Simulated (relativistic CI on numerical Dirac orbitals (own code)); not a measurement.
## Level scheme of Fm⁴⁺

Method of calculation: Dirac-Coulomb-Breit CI, orbitals from a KLI potential per configuration, a model potential for QED, valence Slater integrals scaled by 0.75 (own radial code, finite nucleus).

CI space (outside the closed core [Rn]): 5f10.

The lowest level is 5f10 5I_8, with 71 % of that term; Hund's rules for 5f10 give 5I with J = 8, in agreement.

```csv
No.,Configuration,Term,J,E (cm⁻¹),%,jj configuration (%)
1,5f10,5I,8,0.0,71,5f7/2^4 (85)
2,5f10,3G,5,10938.0,44,5f7/2^4 (90)
3,5f10,5I,7,12776.0,86,5f5/2^5 5f7/2^5 (91)
4,5f10,3D,2,13078.3,29,5f7/2^4 (96)
5,5f10,3H,6,14478.0,40,5f7/2^4 (59)
6,5f10,3F,4,18512.7,37,5f7/2^4 (73)
7,5f10,3F,4,20072.0,24,5f7/2^4 (61)
8,5f10,3K,8,20989.8,32,5f5/2^5 5f7/2^5 (77)
9,5f10,5I,5,21596.7,41,5f5/2^5 5f7/2^5 (81)
10,5f10,5G,6,23689.5,59,5f5/2^5 5f7/2^5 (58)
11,5f10,5S,2,23758.2,45,5f5/2^5 5f7/2^5 (62)
12,5f10,3G,4,24227.1,31,5f5/2^5 5f7/2^5 (79)
13,5f10,5F,3,25429.1,60,5f5/2^5 5f7/2^5 (92)
14,5f10,3D,1,26046.6,48,5f5/2^5 5f7/2^5 (95)
15,5f10,5G,5,27470.7,41,5f5/2^5 5f7/2^5 (77)
16,5f10,3L,9,27605.4,83,5f5/2^5 5f7/2^5 (99)
17,5f10,3F,2,28503.6,44,5f5/2^5 5f7/2^5 (63)
18,5f10,3K,7,29248.4,46,5f5/2^5 5f7/2^5 (79)
19,5f10,5I,4,30606.3,25,5f5/2^5 5f7/2^5 (55)
20,5f10,5G,3,31487.9,37,5f5/2^5 5f7/2^5 (92)
21,5f10,3M,10,32514.9,91,5f5/2^5 5f7/2^5 (94)
22,5f10,3H,6,32845.8,46,5f5/2^4 5f7/2^6 (55)
23,5f10,3K,6,34792.8,28,5f5/2^5 5f7/2^5 (61)
24,5f10,5G,5,34845.4,26,5f5/2^5 5f7/2^5 (49)
25,5f10,5D,3,36170.7,34,5f5/2^5 5f7/2^5 (83)
26,5f10,3P,0,37389.3,71,5f7/2^4 (40)
27,5f10,5F,2,37615.2,50,5f5/2^4 5f7/2^6 (62)
28,5f10,1L,8,38136.4,44,5f5/2^5 5f7/2^5 (63)
29,5f10,3G,5,38184.2,29,5f5/2^5 5f7/2^5 (51)
30,5f10,1G,4,38851.0,39,5f5/2^5 5f7/2^5 (73)
```

Energies count from the lowest computed level. Filled j subshells are mostly left out of the jj labels.

The mean weight of the leading LS term, summed over parents, in these 30 levels is 46 %, and that of the leading jj configuration (from the same eigenvectors) 73 %, so jj coupling describes them better and the LS labels are nominal.

One configuration and one scale for all Slater integrals: terms of lower spin can come out thousands of cm⁻¹ low, and their order can be wrong.

LS names give the leading component of a level, which can be under half, so a name can repeat, a term be missing and a line seem to break the LS rules.

The run behind this took 0.35 s of wall time on one thread (processor not recorded).
